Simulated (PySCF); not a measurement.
The aim was a calculation of C2H2, triplet, geometry from GFN2-xTB (a higher spin typed on purpose: for a closed-shell molecule this is an excited state) with LC-WPBE/6-31G, TDA (PySCF).

PySCF was given this input:
```python
from pyscf import gto, scf, dft, tdscf

mol = gto.M(
    atom='''
C    -0.59279011   -0.27467558   -0.19382811
C     0.59279011    0.27467558    0.19382811
H    -1.43211461    0.33096576   -0.51136216
H     1.43211461   -0.33096576    0.51136216
''',
    basis='6-31g',
    spin=2,
    verbose=4,
)

mf = dft.UKS(mol)
mf.xc = 'lc_wpbe'
mf.kernel()
td = mf.TDA()
td.nstate = 5
td.kernel()
td.analyze()
```

Output, abridged:

```
PySCF version 2.14.0

[INPUT] verbose = 4
[INPUT] num. atoms = 4
[INPUT] num. electrons = 14
[INPUT] charge = 0
[INPUT] spin (= nelec alpha-beta = 2S) = 2
[INPUT] symmetry False subgroup None
[INPUT] Mole.unit = angstrom
[INPUT] Symbol           X                Y                Z      unit          X                Y                Z       unit  Magmom
[INPUT]  1 C     -0.592790110000  -0.274675580000  -0.193828110000 AA   -1.120210957251  -0.519061619306  -0.366282043142 Bohr   0.0
[INPUT]  2 C      0.592790110000   0.274675580000   0.193828110000 AA    1.120210957251   0.519061619306   0.366282043142 Bohr   0.0
[INPUT]  3 H     -1.432114610000   0.330965760000  -0.511362160000 AA   -2.706304391888   0.625434643009  -0.966334432866 Bohr   0.0
[INPUT]  4 H      1.432114610000  -0.330965760000   0.511362160000 AA    2.706304391888  -0.625434643009   0.966334432866 Bohr   0.0

nuclear repulsion = 22.9731898392984
number of shells = 14
number of NR pGTOs = 52
number of NR cGTOs = 22
basis = 6-31g
ecp = {}

******** <class 'pyscf.dft.uks.UKS'> ********
method = UKS
initial guess = minao
damping factor = 0
level_shift factor = 0
DIIS = <class 'pyscf.scf.diis.CDIIS'>
diis_start_cycle = 1
diis_space = 8
diis_damp = 0
SCF conv_tol = 1e-09
SCF conv_tol_grad = None
SCF max_cycles = 50
direct_scf = True
direct_scf_tol = 1e-13
number electrons alpha = 8  beta = 6
XC library pyscf.dft.libxc version 7.1.2
    S. Lehtola, C. Steigemann, M. J. T. Oliveira, and M. A. L. Marques,  SoftwareX 7, 1–5 (2018)
XC functionals = lc_wpbe
    O. A. Vydrov and G. E. Scuseria,  J. Chem. Phys. 125, 234109 (2006)
radial grids:
    Treutler-Ahlrichs [JCP 102, 346 (1995); DOI:10.1063/1.469408] (M4) radial grids

becke partition: Becke, JCP 88, 2547 (1988); DOI:10.1063/1.454033
pruning grids: <function nwchem_prune>
grids dens level: 3
symmetrized grids: False
atomic radii adjust function: <function treutler_atomic_radii_adjust>
small_rho_cutoff = 0
Set gradient conv threshold to 3.16228e-05
tot grids = 47856
init E= -77.0937292695634

cycle= 1 E= -77.0665924336755  delta_E= 0.0271  |g|= 0.101  |ddm|= 1.39
cycle= 2 E= -77.0767640733876  delta_E= -0.0102  |g|= 0.026  |ddm|= 0.179
cycle= 3 E= -77.0775130755547  delta_E= -0.000749  |g|= 0.00856  |ddm|= 0.0609
cycle= 4 E= -77.0775993448962  delta_E= -8.63e-05  |g|= 0.00251  |ddm|= 0.0259
cycle= 5 E= -77.0776104389892  delta_E= -1.11e-05  |g|= 0.000728  |ddm|= 0.0118
cycle= 6 E= -77.0776115974212  delta_E= -1.16e-06  |g|= 0.000144  |ddm|= 0.00397
cycle= 7 E= -77.0776116404259  delta_E= -4.3e-08  |g|= 2.45e-05  |ddm|= 0.000605
cycle= 8 E= -77.0776116417764  delta_E= -1.35e-09  |g|= 4.37e-06  |ddm|= 0.000131
cycle= 9 E= -77.0776116418232  delta_E= -4.69e-11  |g|= 1.26e-06  |ddm|= 2.52e-05
Extra cycle  E= -77.077611641829  delta_E= -5.81e-12  |g|= 9.62e-07  |ddm|= 3.69e-06
converged SCF energy = -77.077611641829  <S^2> = 2.0036908  2S+1 = 3.0024596
<class 'pyscf.tdscf.uks.TDA'> does not have attributes  nstate

******** <class 'pyscf.tdscf.uks.TDA'> for <class 'pyscf.dft.uks.UKS'> ********
nstates = 3
deg_eia_thresh = 1.000e-03
wfnsym = None
conv_tol = 1e-05
eigh lindep = 1e-12
eigh level_shift = 0
eigh max_cycle = 100

Excitation energies (eV)
[1.88956953 3.90886071 4.44213558]

** Excitation energies and oscillator strengths **
Excited State   1:      1.88957 eV    656.15 nm  f=0.0000
       8a ->    9a     -0.96927
       6b ->    7b     -0.23614
Excited State   2:      3.90886 eV    317.19 nm  f=0.0454
       7a ->    9a     -0.54271
       6b ->    8b     -0.83355
Excited State   3:      4.44214 eV    279.11 nm  f=0.0018
       4b ->    9b      0.10181
       5b ->    7b     -0.98994

** Transition electric dipole moments (AU) **
state          X           Y           Z        Dip. S.      Osc.
  1        -0.0000      0.0000      0.0000      0.0000      0.0000
  2        -0.3193     -0.6039     -0.0846      0.4738      0.0454
  3        -0.0423      0.0053      0.1220      0.0167      0.0018

** Transition velocity dipole moments (imaginary part, AU) **
state          X           Y           Z        Dip. S.      Osc.
  1         0.0000     -0.0000     -0.0000      0.0000      0.0000
  2        -0.0154     -0.0346     -0.0038      0.0015      0.0067
  3        -0.0100      0.0012      0.0287      0.0009      0.0038

** Transition magnetic dipole moments (imaginary part, AU) **
state          X           Y           Z
  1         1.1147     -0.1328      0.3926
  2         0.0000     -0.0000      0.0000
  3         0.0000     -0.0000     -0.0000
```

Problem. Find the mistake and give the fix.

Solution. td.nstate is no attribute, so the default of three states ran. The run ends without an error and gives excitation energies of 1.89, 3.91, 4.44 eV, where the correct input gives 1.89, 3.91, 4.44, 5.56, 6.93 eV. Mend: td.nstates.
```diff
 td = mf.TDA()
-td.nstate = 5
+td.nstates = 5
 td.kernel()
```
